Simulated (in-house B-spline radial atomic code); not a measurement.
Ionisation energies with and without relativity, with size and susceptibility from the Dirac run. Dirac energy differences include first-order Breit, QED and recoil terms. NIST's values go from ground level to ground level; the uncertainty of those that are theory runs from under 0.1 % in few-electron ions to several per cent in heavy many-electron ones. Computed with a B-spline radial code for spherical atoms: non-relativistic Hartree-Fock and Dirac-Hartree-Fock, averages of the configuration (point nuclei without relativity, finite nuclei with it).

For ions that NIST doesn't list, the configuration is carried over from the isoelectronic series.

```csv
ion,configuration,configuration after,ionisation non-relativistic (eV),ionisation Dirac Breit and QED (eV),tabulated value (eV),tabulated kind,radius at density 0.001 (bohr),diamagnetic susceptibility (10⁻⁶ cm³/mol)
Be2+,1s2,1s1,152.69,152.69,153.8962,tabulated theory,1.451,-0.36706
S2+,[Ne] 3s2 3p2,[Ne] 3s2 3p1,33.31,33.30,34.86,semi-empirical,3.402,-11.981
Ar2+,[Ne] 3s2 3p4,[Ne] 3s2 3p3,?,?,?,semi-empirical,?,?
Sc2+,[Ar] 3d1,[Ne] 3s2 3p6,?,?,?,measured,?,?
Co2+,[Ar] 3d7,[Ar] 3d6,33.38,33.13,33.5,semi-empirical,2.922,-12.388
La2+,[Xe] 5d1,[Kr] 4d10 5s2 5p6,?,?,?,measured,?,?
Hf2+,[Xe] 4f14 5d2,[Xe] 4f14 5d1,21.52,20.70,22.55,tabulated theory,3.711,-31.715
W2+,[Xe] 4f14 5d4,[Xe] 4f14 5d3,24.90,23.97,26,semi-empirical,3.721,-33.04
Fl2+,[Rn] 5f14 6d10 7s2,[Rn] 5f14 6d10 7s1,23.68,33.60,-,-,3.719,-49.193
Lv2+,[Rn] 5f14 6d10 7s2 7p2,[Rn] 5f14 6d10 7s2 7p1,22.50,24.25,-,-,4.17,-55.291
```

Question: Fill in the row of Ar2+.

Answer: ionisation non-relativistic (eV): 41.38; ionisation Dirac Breit and QED (eV): 41.37; tabulated value (eV): 40.735; radius at density 0.001 (bohr): 3.188; diamagnetic susceptibility (10⁻⁶ cm³/mol): -12.43.

Question: Fill in the row of Sc2+.

Answer: ionisation non-relativistic (eV): 23.88; ionisation Dirac Breit and QED (eV): 23.74; tabulated value (eV): 24.75684; radius at density 0.001 (bohr): 3.081; diamagnetic susceptibility (10⁻⁶ cm³/mol): -12.843.

Question: Fill in the row of La2+.

Answer: ionisation non-relativistic (eV): 18.68; ionisation Dirac Breit and QED (eV): 18.10; tabulated value (eV): 19.1773; radius at density 0.001 (bohr): 3.944; diamagnetic susceptibility (10⁻⁶ cm³/mol): -37.963.

Timing: 40 timed runs behind this took 0.01 to 2.2 s of wall time each (median 0.17 s), on one thread (processor not recorded).
